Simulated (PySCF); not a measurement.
# Spin–spin coupling constants

Molfile (atoms numbered from 1):
```
C4H9NO2
     RDKit          3D

 16 15  0  0  0  0  0  0  0  0999 V2000
   -1.6932    0.5092    0.6492 C   0  0  0  0  0  0  0  0  0  0  0  0
   -0.8956   -0.7677    0.4308 C   0  0  0  0  0  0  0  0  0  0  0  0
    0.0451   -0.7343   -0.7705 C   0  0  0  0  0  0  0  0  0  0  0  0
    1.0568    0.3980   -0.7474 C   0  0  0  0  0  0  0  0  0  0  0  0
    1.8774    0.3353    0.5016 N   0  0  0  0  0  0  0  0  0  0  0  0
    1.8209    1.2768    1.2584 O   0  0  0  0  0  0  0  0  0  0  0  0
    2.5294   -0.6685    0.6724 O   0  0  0  0  0  0  0  0  0  0  0  0
   -2.2550    0.7944   -0.2555 H   0  0  0  0  0  0  0  0  0  0  0  0
   -1.0422    1.3528    0.9263 H   0  0  0  0  0  0  0  0  0  0  0  0
   -2.4205    0.3837    1.4650 H   0  0  0  0  0  0  0  0  0  0  0  0
   -0.3109   -0.9993    1.3384 H   0  0  0  0  0  0  0  0  0  0  0  0
   -1.5810   -1.6209    0.2993 H   0  0  0  0  0  0  0  0  0  0  0  0
    0.5930   -1.6864   -0.8428 H   0  0  0  0  0  0  0  0  0  0  0  0
   -0.5329   -0.6265   -1.7042 H   0  0  0  0  0  0  0  0  0  0  0  0
    0.5962    1.3921   -0.7575 H   0  0  0  0  0  0  0  0  0  0  0  0
    1.7703    0.3105   -1.5787 H   0  0  0  0  0  0  0  0  0  0  0  0
  1  2  1  0
  2  3  1  0
  3  4  1  0
  4  5  1  0
  5  6  2  0
  5  7  1  0
  1  8  1  0
  1  9  1  0
  1 10  1  0
  2 11  1  0
  2 12  1  0
  3 13  1  0
  3 14  1  0
  4 15  1  0
  4 16  1  0
M  CHG  2   5   1   7  -1
M  END
```

Indirect spin–spin couplings were computed at B3LYP/pcJ-1 (spin–dipole term only in couplings to heteroatoms) (PySCF) on a PBE0-D3(BJ)/def2-SVP structure, for the isolated molecule, without vibrational or relativistic corrections. Couplings are averaged over pairs made equivalent by symmetry, fast rotation or ring inversion, so a value needn't be that of the named pair in this geometry, while other rotamers aren't included; one pair stands for each set, and the list holds a selection of those of at least 0.8 Hz over up to four bonds, among pairs with at least one C or N or H atom (others weren't computed).

Isotopes: $^{13}$C, $^{1}$H, $^{15}$N, $^{17}$O. Couplings to quadrupolar nuclei such as 17O and 33S are rarely resolved in practice.

```tsv
pair	bonds	J (Hz)
C1, C2	1	?
C1, H8	1	132.3
C2, C3	1	35.5
C2, H11	1	?
C3, C4	1	36.2
C3, H13	1	135.3
C4, N5	1	-9.4
C4, H15	1	?
N5, O6	1	-44.3
C1, C3	2	-1.2
C1, H11	2	?
C2, H8	2	-3.5
C2, H13	2	-3.2
C3, H11	2	-3.3
C3, H15	2	?
C4, O6	2	-2.1
C4, H13	2	-3.0
N5, H15	2	1.0
H8, H9	2	-14.3
H13, H14	2	-15.9
C1, H13	3	?
C3, H8	3	?
N5, H13	3	-4.2
H8, H11	3	8.4
H11, H13	3	4.4
H11, H14	3	?
```

Task: Estimate the withheld couplings, with signs.

Result: 
- $^{1}J$(C1,C2) = 36.5 Hz (bond length 1.521 Å)
- $^{1}J$(C2,H11) = 132.4 Hz (bond length 1.104 Å, sp3 carbon)
- $^{1}J$(C4,H15) = 150.8 Hz (bond length 1.096 Å, sp3 carbon)
- $^{2}J$(C1,H11) = -3.4 Hz (angle at C2 110°)
- $^{2}J$(C3,H15) = -2.8 Hz (angle at C4 113°)
- $^{3}J$(C1,H13) = 5.8 Hz (mean over equivalent pairs that range from 2.2 to 9.4 Hz in this conformer)
- $^{3}J$(C3,H8) = 5.7 Hz (mean over equivalent pairs that range from 1.6 to 11.9 Hz in this conformer)
- $^{3}J$(H11,H14) = 9.2 Hz (mean over equivalent pairs that range from 3.5 to 14.9 Hz in this conformer)

The B3LYP/pcJ-1 indirect spin-spin coupling run behind this (16 atoms in its input) needed 54 s of wall time on one thread of Intel Xeon Platinum 8488C, with a peak memory of 1.2 GiB. The host was shared with other jobs, which can slow a run.
